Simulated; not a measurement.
The numbers below are computed, except where a source is named.
Lu I, configuration [Kr] 4d10 4f14 5s2 5p5 5d1 6s2 6d1 (not the ground configuration).

Code: a radial shooting solver on a logarithmic mesh with Libxc functionals. Model: scalar-relativistic Kohn-Sham, LDA (Slater exchange, Perdew-Wang correlation), spin-polarised, spherical densities, finite nucleus; open shells are filled with parallel spins first (spin-orbit coupling, left out, can overturn this in heavy ions); Fermi nuclear charge, rms radius 5.37 fm.

Energy parts (Ry):
| part | energy |
|---|---|
| total | -29102.7402 |
| kinetic | 31782.6738 |
| electron-nucleus | -71680.5731 |
| Hartree | 11377.0589 |
| exchange-correlation | -581.8998 |

Orbitals (lengths in bohr, moments of r in powers of bohr):
orbital  occ.  eigenvalue (Ry)      <r>
1s up       1        -4643.663  0.01934
1s down     1        -4643.656  0.01934
2s up       1        -791.1586  0.08189
2s down     1        -791.1524  0.08189
2p up       3        -696.5488  0.07294
2p down     3        -696.5415  0.07294
3s up       1        -179.7593   0.2129
3s down     1        -179.7553   0.2129
3p up       3        -151.3554   0.2125
3p down     3        -151.3509   0.2125
3d up       5        -117.1408   0.1925
3d down     5        -117.1355   0.1925
4s up       1        -36.27422   0.4784
4s down     1        -36.26604   0.4783
4p up       3        -26.94830   0.5083
4p down     3        -26.93914   0.5082
4d up       5        -14.76912   0.5481
4d down     5        -14.75670   0.5478
5s up       1         -5.18114    1.163
5s down     1         -5.09721    1.160
5p up       3         -2.98609    1.369
5p down     2         -2.89269    1.369
4f up       7         -1.39942   0.7165
4f down     7         -1.36971   0.7105
6s up       1         -0.66934    3.158
6s down     1         -0.62756    3.216
5d up       1         -0.60308    2.197
5d down     0         -0.52525    2.267
6p up       0         -0.31640    4.243
6p down     0         -0.28987    4.304
7s up       0         -0.12378    8.680
7s down     0         -0.10139    8.999
6d up       1         -0.05804    9.923
6d down     0         -0.03929    10.85

The highest occupied level is 6d up at -0.790 eV. The configuration is held as typed, so some empty levels lie below it. Spin moment in Bohr magnetons: 3. The density falls to 0.001 e/bohr^3 at r = 4.73 bohr. Summed over all electrons, <r^2> = 170.3 bohr^2, which gives a Langevin (diamagnetic) susceptibility term of -135 x 10^-6 cm^3/mol. The spin density at the nucleus is -1.152 e/bohr^3 (1s -0.757, 2s 0.026, 3s 0.308, 4s -0.057, 5s -5.031, 6s 4.358).

Time and hardware: the run behind this took 0.45 s of wall time on one thread of Arm Neoverse N1. The host was shared with other jobs.
